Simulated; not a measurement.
All-electron atom: the rhodium ion Rh40+ in [He] 2s2 2p1 (the NIST ground configuration). Method: Dirac Kohn-Sham, PBE, spin-unpolarised, spherical densities, finite nucleus; open shells fill j = l - 1/2 first; Fermi nuclear charge, rms radius 4.4945 fm; computed with a radial shooting solver on a logarithmic mesh with Libxc functionals.

Normalised radial functions P(r) = r R(r) (large component), r in bohr:

| r | 1s1/2 | 2p1/2 | 2p3/2 |
|---|---|---|---|
| 0.002384 | 1.4456 | 0.0297 | 0.0150 |
| 0.002624 | 1.5658 | 0.0342 | 0.0180 |
| 0.002888 | 1.6942 | 0.0395 | 0.0216 |
| 0.003179 | 1.8309 | 0.0456 | 0.0260 |
| 0.0035 | 1.9760 | 0.0527 | 0.0311 |
| 0.003852 | 2.1295 | 0.0611 | 0.0373 |
| 0.00424 | 2.2913 | 0.0708 | 0.0447 |
| 0.004668 | 2.4611 | 0.0822 | 0.0536 |
| 0.005138 | 2.6383 | 0.0955 | 0.0640 |
| 0.005656 | 2.8223 | 0.1110 | 0.0765 |
| 0.006225 | 3.0121 | 0.1292 | 0.0913 |
| 0.006798 | 3.1900 | 0.1484 | 0.1072 |
| 0.007483 | 3.3870 | 0.1727 | 0.1276 |
| 0.008237 | 3.5851 | 0.2010 | 0.1517 |
| 0.009067 | 3.7818 | 0.2338 | 0.1799 |
| 0.009981 | 3.9745 | 0.2718 | 0.2131 |
| 0.01099 | 4.1599 | 0.3157 | 0.2518 |
| 0.01209 | 4.3343 | 0.3663 | 0.2969 |
| 0.01331 | 4.4935 | 0.4244 | 0.3492 |
| 0.01465 | 4.6333 | 0.4908 | 0.4097 |
| 0.01613 | 4.7486 | 0.5665 | 0.4792 |
| 0.01775 | 4.8348 | 0.6522 | 0.5587 |
| 0.01954 | 4.8868 | 0.7488 | 0.6491 |
| 0.02151 | 4.9000 | 0.8570 | 0.7511 |
| 0.02349 | 4.8744 | 0.9666 | 0.8554 |
| 0.02586 | 4.8021 | 1.0979 | 0.9814 |
| 0.02846 | 4.6812 | 1.2413 | 1.1201 |
| 0.03133 | 4.5107 | 1.3961 | 1.2712 |
| 0.03449 | 4.2912 | 1.5612 | 1.4339 |
| 0.03796 | 4.0255 | 1.7345 | 1.6064 |
| 0.04179 | 3.7184 | 1.9133 | 1.7862 |
| 0.046 | 3.3768 | 2.0939 | 1.9699 |
| 0.05063 | 3.0100 | 2.2714 | 2.1530 |
| 0.05574 | 2.6284 | 2.4402 | 2.3300 |
| 0.06135 | 2.2440 | 2.5935 | 2.4943 |
| 0.06753 | 1.8688 | 2.7242 | 2.6387 |
| 0.07434 | 1.5146 | 2.8245 | 2.7552 |
| 0.08118 | 1.2168 | 2.8832 | 2.8307 |
| 0.08936 | 0.9286 | 2.9046 | 2.8718 |
| 0.09836 | 0.6837 | 2.8757 | 2.8636 |
| 0.1083 | 0.4837 | 2.7932 | 2.8015 |
| 0.1192 | 0.3277 | 2.6565 | 2.6840 |
| 0.1312 | 0.2115 | 2.4684 | 2.5128 |
| 0.1444 | 0.1295 | 2.2359 | 2.2938 |
| 0.159 | 0.0748 | 1.9691 | 2.0364 |
| 0.175 | 0.0406 | 1.6815 | 1.7535 |
| 0.1926 | 0.0205 | 1.3880 | 1.4602 |
| 0.212 | 0.0096 | 1.1039 | 1.1719 |
| 0.2334 | 0.0041 | 0.8426 | 0.9032 |
| 0.2548 | 0.0017 | 0.6323 | 0.6841 |
| 0.2805 | 0.0006 | 0.4407 | 0.4821 |
| 0.3088 | 0.0002 | 0.2909 | 0.3219 |
| 0.3399 | 0.0001 | 0.1808 | 0.2026 |
| 0.3741 | 0.0000 | 0.1052 | 0.1194 |
| 0.4118 | 0.0000 | 0.0569 | 0.0655 |
| 0.4533 | 0.0000 | 0.0284 | 0.0332 |

1s1/2: eigenvalue -26452 eV, 0 radial nodes, <r> = 0.0325 bohr, 90 % of the charge inside 0.0582 bohr. 2p1/2: eigenvalue -6064.5 eV, 0 radial nodes, <r> = 0.112 bohr, 90 % of the charge inside 0.182 bohr. 2p3/2 (empty): eigenvalue -5895.3 eV, 0 radial nodes, <r> = 0.116 bohr, 90 % of the charge inside 0.187 bohr.

Time and hardware: the run behind this needed 0.03 s (wall time) on one thread (processor not recorded).
